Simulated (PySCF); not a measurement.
**Spinor energies of At (astatine, neutral)**

Start: [Xe] 4f14 5d10 6s2 6p5; 6p1/2 filled at m_j = -1/2, +1/2; 6p3/2 filled at m_j = -1/2, +1/2, +3/2. Calculated with PySCF 2.14 in x2c-TZVPall-2c: generalised Hartree-Fock with the X2C-1e Hamiltonian and a Gaussian nucleus; spin-orbit coupling (SO) screened by Boettger's factors. This is a chosen level, not necessarily the ground level.

```csv
spinor shell,electrons,"ε, screened SO (eV)",weight of nominal j (screened SO),"rms radius, screened SO (bohr)"
1s1/2,2,-96240.3,1.000,0.0172
2s1/2,2,-17606.2,1.000,0.0694
2p1/2,2,-16905.8,1.000,0.0585
2p3/2,4,-14301.6,1.000,0.0672
3s1/2,2,-4370.8,1.000,0.177
3p1/2,2,-4054.8,1.000,0.169
3p3/2,4,-3460.0,1.000,0.186
3d3/2,4,-2951.4,1.000,0.163
3d5/2,6,-2826.6,1.000,0.167
4s1/2,2,-1070.3,1.000,0.386
4p1/2,2,-930.57,1.000,0.388
4p3/2,4,-779.95,1.000,0.423
4d3/2,4,-553.29,1.000,0.429
4d5/2,6,-524.42,1.000,0.440
4f5/2,6,-226.33,1.000,0.452
4f7/2,8,-219.82,1.000,0.455
5s1/2,2,-212.14,1.000,0.843
5p1/2,2,-159.86,1.000,0.897
5p3/2,4,-129.24,1.000,0.979
5d3/2,4,-51.915,1.000,1.18
5d5/2,6,-47.534,1.000,1.22
6s1/2,2,-25.329,1.000,2.14
6p1/2,2,-12.611,0.987,2.57
6p3/2,3,-9.175,0.991,2.92
```

```json
{"quantity": "E (hartree)", "screened SO": "-22897.88467"}
{"quantity": "M_J", "screened SO": "3/2"}
{"quantity": "⟨J²⟩", "screened SO": "3.761"}
{"quantity": "⟨L²⟩", "screened SO": "2.285"}
{"quantity": "⟨S²⟩", "screened SO": "1.035"}
```

Each row is a mean over spinors that exchange with the open shell spreads, by up to 1.976 eV (6s1/2).

Breit and QED terms are absent; they matter most for the inner s and p1/2 levels.

Densities and radii are taken from the X2C orbitals without a picture-change correction, which distorts them close to the nucleus.

The PySCF run behind this needed 7 s of wall time on one thread of Arm Neoverse V1. The host was shared, so the time is rough. Work shared with other runs, such as the integrals, isn't counted.
